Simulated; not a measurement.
Species: Po43+. Configuration: [Kr] 4d5 (the NIST ground configuration). Method: scalar-relativistic Kohn-Sham, BLYP, spin-polarised, spherical densities, finite nucleus; open shells are filled with parallel spins first (spin-orbit coupling, left out, can overturn this in heavy ions); Fermi nuclear charge, rms radius 5.5628 fm; computed with a radial shooting solver on a logarithmic mesh with Libxc functionals.

Radial electron density D(r) = 4 pi r^2 rho(r):

r (bohr)   D(r) (e/bohr)  spin D(r)
0.0007593          9.368  -0.000224
0.0009653          13.24  -0.000314
0.001227           18.52  -0.000437
0.00156            25.58  -0.000598
0.001983           34.79  -0.000804
0.002521           46.39   -0.00106
0.003205           60.33   -0.00135
0.004074           76.04   -0.00165
0.005179           92.13   -0.00191
0.006584           106.4   -0.00203
0.00837            115.8   -0.00173
0.01064            118.2  -0.000214
0.01353            113.7    0.00518
0.0172             106.7     0.0230
0.02186            106.0     0.0790
0.02757            118.3      0.232
0.03505            141.7      0.639
0.04455            159.2       1.56
0.05664            153.2       3.27
0.072              130.7       5.66
0.09153            123.7       7.46
0.1164             140.8       6.41
0.1479             138.9       2.14
0.188              94.53      0.127
0.239              57.54       6.89
0.3039             56.36       17.0
0.3863             47.47       17.0
0.4911             20.14       7.90
0.6243             3.674       1.62
0.7936            0.2497      0.128
1.009           0.005254    0.00314

D(r) has 4 maxima, at r = 0.0101, 0.0475, 0.131, 0.319 bohr, and minima at 0.0199, 0.0859, 0.265 bohr, inside which lie 1.87, 10.96, 29.33 electrons.

Cost: the run behind this needed 0.19 s of wall time on one thread (processor not recorded).
